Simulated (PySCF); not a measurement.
Molecule: SMILES C[Se]c1ccccc1, C7H8Se.

Numbering as in the mapped SMILES `[CH3:1][Se:2][c:3]1[cH:4][cH:5][cH:6][cH:7][cH:8]1`; H(Xn) means a hydrogen on atom n.

Geometry PBE0-D3(BJ)/def2-SVP throughout; GIAO in PySCF 2.14, gas phase, one conformer, non-relativistic; equivalent atoms averaged; basis pcSseg-1.

(1) How do the absolute shieldings σ depend on the functional? (a selection of nuclei; ppm; last column core-seconds on shared hosts with different chips, so compare them loosely)

(2) Which nucleus among those listed moves most, in ppm?

## Answers

(1) 
| functional | kind | C3 | C5/C7 | C4/C8 | C6 | C1 | Se2 | H(C5)/H(C7) | H(C6) | H(C1) | core-s |
| --- | --- | --- | --- | --- | --- | --- | --- | --- | --- | --- | --- |
| HF | Hartree–Fock | 42.9 | 53.4 | 57.4 | 59.2 | 180.8 | 1787.7 | 24.17 | 24.39 | 29.55 | 12 |
| LDA | LDA | 25.1 | 43.7 | 48.4 | 49.7 | 168.1 | 1457.7 | 23.53 | 23.76 | 28.74 | 68 |
| BLYP | GGA | 24.1 | 43.1 | 47.0 | 48.8 | 160.7 | 1418.1 | 24.30 | 24.52 | 29.27 | 56 |
| OPBE | GGA | 45.8 | 59.2 | 62.7 | 64.3 | 171.6 | 1527.1 | 23.93 | 24.16 | 29.12 | 67 |
| B97-D | GGA | 34.3 | 51.6 | 55.4 | 57.0 | 164.0 | 1450.3 | 24.32 | 24.54 | 29.26 | 51 |
| B3LYP | global hybrid | 27.3 | 44.5 | 48.3 | 50.0 | 165.7 | 1498.5 | 24.17 | 24.39 | 29.28 | 68 |
| PBE0 | global hybrid | 35.5 | 50.1 | 53.9 | 55.4 | 172.0 | 1575.4 | 23.91 | 24.12 | 29.17 | 41 |
| mPW1PW91 | global hybrid | 34.4 | 49.2 | 52.9 | 54.5 | 170.8 | 1565.0 | 23.98 | 24.19 | 29.21 | 36 |
| WP04 | global hybrid | 19.9 | 38.7 | 41.6 | 43.7 | 156.2 | 1367.0 | 24.58 | 24.75 | 29.48 | 43 |
| BHandHLYP | global hybrid | 32.2 | 46.9 | 50.7 | 52.3 | 171.8 | 1608.5 | 24.09 | 24.30 | 29.34 | 21 |

(2) Se2 (selenium bonded to 2 C): from 1367.0 ppm with WP04 to 1787.7 ppm with HF. The smallest spread is 0.81 ppm, at H(C1). Proton shifts span only some 12 ppm, so a few tenths of a ppm matter as much there as several ppm in carbon.

Relativistic effects, spin–orbit coupling among them, are left out; they matter for Se and for the light atoms bonded to it.
